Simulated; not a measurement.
`O=C(/C=C/O)C(F)(F)F` + `C[SeH]` → `C[Se]C(F)(F)F` + `O=C/C=C\O`  (substitution at a C–C bond)

Gas-phase electronic energies from the program, PBE0-D4/def2-TZVP geometries. CBS: MP2 limit from def2 TZ/QZ plus the TZ coupled-cluster correction, frozen cores. Double bonds are as drawn, so ΔE can hold a change between cis and trans. DFT in def2-TZVPP. B3LYP here is the variant with VWN-RPA as its local correlation; programs differ in this. HSE06 is defined as in plane-wave codes. For Se outer-core shells are correlated without core-valence functions, which leaves a few kJ/mol of doubt a bond. Scalar relativity is left out up to krypton. One conformer a species, not always the lowest.

Is it downhill or uphill in electronic energy at CCSD(T)/CBS, and by how much? (An estimate is asked.)

The program gave: Downhill: ΔE = -12.4 kJ/mol.

What do these levels give: PBE-D4, r2SCAN-D4, B3LYP-D4, HSE06-D4, PBE-QIDH, PBE, BLYP, BHLYP, MP2/def2-TZVPP, SCS-MP2/def2-QZVPP, HF/CBS(def2), CCSD/CBS(def2)? (An estimate is asked.)

Computed: PBE-D4 -26.1, r2SCAN-D4 -19.0, B3LYP-D4 -16.3, HSE06-D4 -15.9, PBE-QIDH -10.9, PBE -24.8, BLYP -20.8, BHLYP -3.0, MP2/def2-TZVPP -12.7, SCS-MP2/def2-QZVPP -8.2, HF/CBS(def2) 18.7, CCSD/CBS(def2) -5.9 kJ/mol.

Largest T1 diagnostic among the species: 0.018.

At CCSD(T), def2-SVP lies +24.2 kJ/mol from the extrapolated value and def2-TZVPP +5.5 kJ/mol. From PBE to PBE0 (25 % exact exchange), in def2-TZVPP and without D4, ΔE moves by +10.0 kJ/mol.

Wall times of runs on species here (6 to 12 atoms): HSE06-D4/def2-TZVPP single point, 2.2 s on 2 threads; PBE0-D4/def2-TZVP vibrational analysis (4 runs), 43 s to 2.4 min each on 2 to 4 threads, plus one NVIDIA H100 GPU for one of the runs. They ran on AMD EPYC 7R13 or Arm Neoverse V2 (where recorded). Some hosts and some GPUs were shared, and the program was a development build.
